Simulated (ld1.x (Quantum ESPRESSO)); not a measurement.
**Logarithmic derivatives: Cr, PAW**

```
Element                 : chromium (Cr)
Generator               : ld1.x (Quantum ESPRESSO) 7.5
Type                    : PAW
Functional              : PBE
Relativity              : fully relativistic
Frozen core             : [Ar]
Valence charge          : 6
Reference configuration : 3d3 4s0 4p0 (charge +3)
Partial waves           : 4s (bound, empty): rcut 2.05, rcutus 2.45 bohr; 4s channel at 2.7 Ry: rcut 2.05, rcutus 2.45 bohr; 4p (bound, empty): rcut 2.40, rcutus 2.75 bohr; 4p channel at 0.25 Ry: rcut 2.40, rcutus 2.75 bohr; 3d (bound): rcut 1.95, rcutus 2.20 bohr; 3d channel at -1.5 Ry: rcut 1.95, rcutus 2.20 bohr
Local potential         : all-electron potential smoothed inside 2.75 bohr (lloc = -2)
Core correction         : Bessel-smoothed model core inside 1.25 bohr
Augmentation charge     : PSQ, radius 1.60 bohr
```

Open shells are filled in proportion to 2j + 1 (rel_dist='average').

The phase is arctan(r·u′/u) with u = r·R(r), unwrapped; energies in Ry, scanned from -5 to 5 Ry. A pole is an energy at which the radial function vanishes at the test radius. The pseudo phase is shifted by a multiple of π to meet the all-electron one at the reference energy, and phase errors are pseudo minus all-electron; the curves can meet again beyond the range given. Levels narrower than the energy grid can be missing from the lists of poles.

```csv
channel,radius (bohr),reference energy (Ry),"poles, all-electron","poles, pseudo",unbroken range about the reference energy with phases within 0.05 rad,phase error 1 Ry above the reference energy (rad)
s,3.01,-2.13,"-1.28, 4.78","-1.28, 4.73",the whole range,-0.000
p1/2,3.01,-1.67,-0.49,"-0.49, 4.50",below 1.8,-0.000
p3/2,3.01,-1.66,-0.46,"-0.46, 4.52",below 1.8,-0.000
d3/2,3.01,-2.88,"-2.84, 0.90","-2.84, 0.97",below 2.3,+0.000
d5/2,3.01,-2.87,"-2.83, 0.90","-2.83, 0.98",below 2.3,+0.000
```

The ghost test of this file was not conclusive.

Phases in the d3/2 channel:

```json
{"E (Ry)": "-5.00", "all-electron": "1.389", "pseudo": "1.389"}
{"E (Ry)": "-4.48", "all-electron": "1.372", "pseudo": "1.372"}
{"E (Ry)": "-3.96", "all-electron": "1.348", "pseudo": "1.348"}
{"E (Ry)": "-3.44", "all-electron": "1.305", "pseudo": "1.305"}
{"E (Ry)": "-2.92", "all-electron": "-0.055", "pseudo": "-0.055"}
{"E (Ry)": "-2.40", "all-electron": "-1.843", "pseudo": "-1.843"}
{"E (Ry)": "-1.88", "all-electron": "-1.961", "pseudo": "-1.961"}
{"E (Ry)": "-1.36", "all-electron": "-2.215", "pseudo": "-2.215"}
{"E (Ry)": "-0.84", "all-electron": "-3.220", "pseudo": "-3.214"}
{"E (Ry)": "-0.32", "all-electron": "-4.297", "pseudo": "-4.290"}
{"E (Ry)": "0.20", "all-electron": "-4.570", "pseudo": "-4.563"}
{"E (Ry)": "0.72", "all-electron": "-4.685", "pseudo": "-4.676"}
{"E (Ry)": "1.24", "all-electron": "-4.760", "pseudo": "-4.746"}
{"E (Ry)": "1.76", "all-electron": "-4.829", "pseudo": "-4.804"}
{"E (Ry)": "2.28", "all-electron": "-4.918", "pseudo": "-4.868"}
{"E (Ry)": "2.80", "all-electron": "-5.095", "pseudo": "-4.958"}
{"E (Ry)": "3.32", "all-electron": "-5.781", "pseudo": "-5.137"}
{"E (Ry)": "3.84", "all-electron": "-7.244", "pseudo": "-5.717"}
{"E (Ry)": "4.36", "all-electron": "-7.595", "pseudo": "-7.037"}
{"E (Ry)": "4.88", "all-electron": "-7.712", "pseudo": "-7.494"}
```

Time and hardware: the run behind this took 1.4 s (wall time) on one thread (processor not recorded).
